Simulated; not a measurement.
`C[Se]B(C)F` + `[AsH3]` → `C[Se][AsH2]` + `CBF`  (ligand exchange at the Se–B bond)

Isolated molecules relaxed with PBE0-D4/def2-TZVP; ΔE leaves out vibrations. CCSD(T)/CBS is the MP2 limit (def2-TZVPP, def2-QZVPP) plus CCSD(T) − MP2 in def2-TZVPP, frozen cores. This one scheme is used for every species. DFT in def2-TZVPP. B3LYP here is the variant with VWN-RPA as its local correlation; programs differ in this. HSE06 is defined as in plane-wave codes. For As, Se outer-core shells are correlated without core-valence functions, which leaves a few kJ/mol of doubt a bond. Scalar relativity is left out up to krypton. One conformer a species, not always the lowest.

`C[Se]B(C)F`:

Cartesian coordinates in Å:
```
C 1.005 -1.386 -0.756
Se -0.662 -1.686 0.209
B -1.135 0.130 0.704
C -0.343 1.430 0.372
F -2.274 0.230 1.392
H 1.344 -2.363 -1.096
H 1.752 -0.953 -0.095
H 0.834 -0.743 -1.617
H 0.633 1.271 -0.084
H -0.941 2.045 -0.311
H -0.213 2.024 1.282
```

`[AsH3]`:

Z-matrix (Å, degrees):
```
As
H 1 1.522
H 1 1.522 2 92.0
H 1 1.522 2 92.0 3 -92.1
```

`C[Se][AsH2]`:

Z-matrix (Å, degrees):
```
C
Se 1 1.952
H 1 1.088 2 110.6
H 1 1.090 2 106.0 3 -118.5
H 1 1.088 2 110.6 3 122.9
As 2 2.371 1 96.4 3 -61.9
H 6 1.523 2 96.1 1 133.1
H 6 1.523 2 95.9 1 -134.3
```

`CBF`:

Z-matrix (Å, degrees):
```
C
B 1 1.553
H 1 1.096 2 109.6
H 1 1.091 2 114.0 3 122.5
H 1 1.096 2 109.7 3 -114.9
F 2 1.327 1 120.6 3 -122.2
H 2 1.202 1 123.5 3 57.8
```

| level | ΔE (kcal/mol) | difference from CCSD(T)/CBS |
| --- | --- | --- |
| B97M-V | 10.8 | 1.8 |
| B3LYP-D4 | 7.4 | -1.6 |
| BHLYP-D4 | 6.9 | -2.1 |
| r2SCANh | 9.4 | 0.4 |
| HSE06 | 8.3 | -0.7 |
| RPA@PBE/def2-TZVPP | 9.7 | 0.7 |
| MP2/def2-SVP | 11.6 | 2.6 |
| MP2/def2-QZVPP | 8.8 | -0.2 |
| HF/CBS(def2) | 5.3 | -3.7 |
| CCSD/CBS(def2) | 8.5 | -0.5 |
| CCSD(T)/CBS | 9.0 | 0 |

Largest T1 diagnostic among the species: 0.012.

In def2-TZVPP, CCSD(T) changes the Hartree–Fock value by +4.3 kcal/mol (the triples alone add +0.4 kcal/mol) and MP2 changes it by +3.8 kcal/mol. Leaving LDA and LC-ωPBE aside and taking each functional with its dispersion term where it has one, the values spread over 3.8 kcal/mol, from BHLYP-D4 to B97M-V. LDA lies +3.5 kcal/mol from PBE without D4.

CCSD(T)/CBS has its own doubt, a few kJ/mol and more with outer-core shells, so smaller differences from it don't rank the levels.

Wall times of runs on species here (4 to 11 atoms): BHLYP-D4/def2-TZVPP single point (4 runs), 0.35 to 6.5 s each on 2 to 4 threads; LC-wPBE/def2-TZVPP single point (2 runs), 1.9 to 2.3 s each on 2 to 4 threads; CCSD(T)/def2-SVP single point (4 runs), 0.25 to 19 s each on 2 to 4 threads; PBE0-D4/def2-TZVP relaxation (4 runs), 1.4 to 46 s each on 2 to 4 threads; CCSD(T)/def2-TZVPP single point (4 runs), 0.95 s to 8.1 min each on 2 to 4 threads; CCSD(T)/def2-QZVPP single point (2 runs), 14 s to 2.5 min each on 2 threads, plus one NVIDIA H100 GPU for one of the runs. They ran on AMD EPYC 7R13 or Intel Xeon Platinum 8488C (where recorded). Some hosts and some GPUs were shared, and the program was a development build.
